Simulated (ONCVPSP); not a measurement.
Before and after: ONCV potential for Th

* Element: Th (Z = 90)
* Generator: ONCVPSP 4.0.1
* Type: optimised norm-conserving Vanderbilt (ONCV)
* Functional: PBE
* Relativity: scalar-relativistic
* Frozen core: [Xe] 4f14 5d10
* Valence charge: 12
* Reference configuration: 6s2 6p6 6d2 7s0.5 (charge +1.5)
* Partial waves: 6s+7s: rc 2.40 bohr, ncon 4, nbas 8, qcut 5.7 1/bohr, 2 projectors; 6p: rc 2.00 bohr, ncon 4, nbas 8, qcut 4 1/bohr, 2 projectors, debl 3.3 Ha; 6d: rc 3.20 bohr, ncon 3, nbas 8, qcut 5.6 1/bohr, 1 projector; f scattering state at 0.08 Ha: rc 3.00 bohr, ncon 4, nbas 8, qcut 3.6 1/bohr, 2 projectors, debl 2.9 Ha
* Local potential: polynomial inside 1.65 bohr (lpopt 2, dvloc0 0 Ha)
* Core correction: Teter function, fcfact 6, rcfact 1.65

In the f channel the program set the typed energies aside and used -0.482, 2.418 Ha.

Change: p: rc 1.46; local potential polynomial inside 1.46 bohr (lpopt 2, dvloc0 0 Ha).

Cutoffs: the cutoffs (Ha) at which the residual kinetic energy of the hardest occupied pseudo-wave falls to 1 and 0.1 mHa per electron; they do not see the model core or the augmentation charge, which bear on the density cutoff. Errors are all-electron minus pseudo energies relative to the spin-unpolarised reference configuration.

Problem. How do hardness, ghosts and transferability respond?

Solution. The potential gets harder (28 Ha and 50 Ha → 84 Ha and 102 Ha); the errors of the 4 common tests hardly move; the range in which the s phases agree narrows (upper end 3.6 → 2.5); neither file shows a bound ghost. A smaller radius makes the pseudo-wave follow the all-electron one further in, where it bends more sharply, so more plane waves are needed.

```tsv
quantity	base	changed
cutoff, loose	28 Ha	84 Ha
cutoff, tight	50 Ha	102 Ha
loose cutoff by channel	s 11 Ha, p 28 Ha, d 4.4 Ha	s 11 Ha, p 84 Ha, d 4.4 Ha
bound ghosts	none	none
GHOST(+) flags under 300 eV	s at 108.0 eV, p at 176.1 eV	s at 70.5 eV
error for 6s2 6p6 6d2 7s2, meV [ΔE -12.29 eV]	-19	-19
error for 6s2 6p6 6d2 7s1, meV [ΔE -5.40 eV]	-2.5	-2.5
error for 6s2 6p6 6d2 7s0, meV [ΔE 6.78 eV]	-8.6	-8.6
error for 6s2 6p6 6d0 7s0, meV [ΔE 52.75 eV]	-291	-291
s: phases at 2.44 bohr within 0.05 rad from the reference energy up to (Ha; the scan ends near 5)	3.6	2.5
d: phases at 3.25 bohr within 0.05 rad from the reference energy up to (Ha; the scan ends near 5)	0.4	0.4
f: phases at 3.05 bohr within 0.05 rad from the reference energy up to (Ha; the scan ends near 5)	-0.2	-0.1
rms error of d²Exc/dni dnj with the model core, mHa	3.52	3.51
```

Timing: of two timed runs behind this, the shorter took 6.2 s of wall time and the longer 6.4 s, on one thread (processor not recorded).
